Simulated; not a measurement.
`N=[CH][AlH][F]` + HBr → `[F][AlH][Br]` + `C=N` at 400 K and 1 bar (ligand exchange at the Al–C bond).

Program: an electronic-structure code. Geometries: PBE0-D4/def2-TZVP. ΔE: electronic, gas phase. CCSD(T)/CBS is the MP2 limit (def2-TZVPP, def2-QZVPP) plus CCSD(T) − MP2 in def2-TZVPP, frozen cores. This one scheme is used for every species. For Br outer-core shells are correlated without core-valence functions, which leaves a few kJ/mol of doubt a bond. Scalar relativity is left out up to krypton. One conformer a species, not always the lowest.

| species | CCSD(T)/CBS energy (Eh) | H − E (kJ/mol) | S (J/(mol·K)) |
| --- | --- | --- | --- |
| `N=[CH][AlH][F]` | -436.40408 | 130.8 | 333.5 |
| HBr | -2573.91920 | 27.6 | 207.2 |
| `[F][AlH][Br]` | -2915.86674 | 47.2 | 312.4 |
| `C=N` | -94.52360 | 119.4 | 238.9 |

H − E and S are ideal-gas, rigid-rotor, harmonic terms from PBE0-D4/def2-TZVP, for one conformer and one mirror image of each species. 1 Eh = 2625.50 kJ/mol, R = 8.31446 J/(mol·K).

**Question.** By hand: ΔE, ΔH, ΔS and ΔG.

**Answer.** ΔE = (-2915.86674) + (-94.52360) − (-436.40408) − (-2573.91920) = -0.06706 Eh = -176.1 kJ/mol. Δ(H − E) = 47.2 + 119.4 − 130.8 − 27.6 = 8.2, so ΔH = -167.9 kJ/mol. ΔS = 312.4 + 238.9 − 333.5 − 207.2 = 10.6 J/(mol·K). ΔG = -167.9 − 400 × (10.6)/1000 = -172.1 kJ/mol.

**Question.** By hand: the equilibrium constant, and the temperature at which ΔG would vanish if ΔH and ΔS stayed fixed.

**Answer.** log₁₀ K = −ΔG/(RT ln 10) = 22.5. ΔH and −TΔS have one sign here, so there is no such temperature.

The number of gas molecules stays the same, so ΔS is small and ΔH decides. A doubt of 5 kJ/mol in ΔE shifts log₁₀ K by 0.7 here. Other conformers and mirror images would add mixing entropy, several J/(mol·K) or more a flexible species. These are equilibria of isolated gas molecules and say nothing of rates. Largest T1 diagnostic: 0.013 (customary marks: 0.02 for closed shells, 0.045 for open ones).

ΔS is within the doubt of such terms, so its sign, and with it that verdict, could turn.

Wall-clock times of runs on species here (2 to 7 atoms): PBE0-D4/def2-TZVPP single point (4 runs), 0.5 to 4.2 s each; CCSD(T)/def2-TZVPP single point (4 runs), 0.89 to 69 s each; PBE0-D4/def2-TZVP relaxation (4 runs), 2.5 to 35 s each; PBE0-D4/def2-TZVP vibrational analysis (4 runs), 3.5 s to 2.8 min each; CCSD(T)/def2-QZVPP single point (2 runs), 6.5 to 21 s each; MP2/def2-QZVPP single point (2 runs), 2.8 to 39 s each. They ran on 2 threads of AMD EPYC 7R13 or Intel Xeon at 2.5 GHz (where recorded). Some hosts were shared with other jobs. The program was a development build.
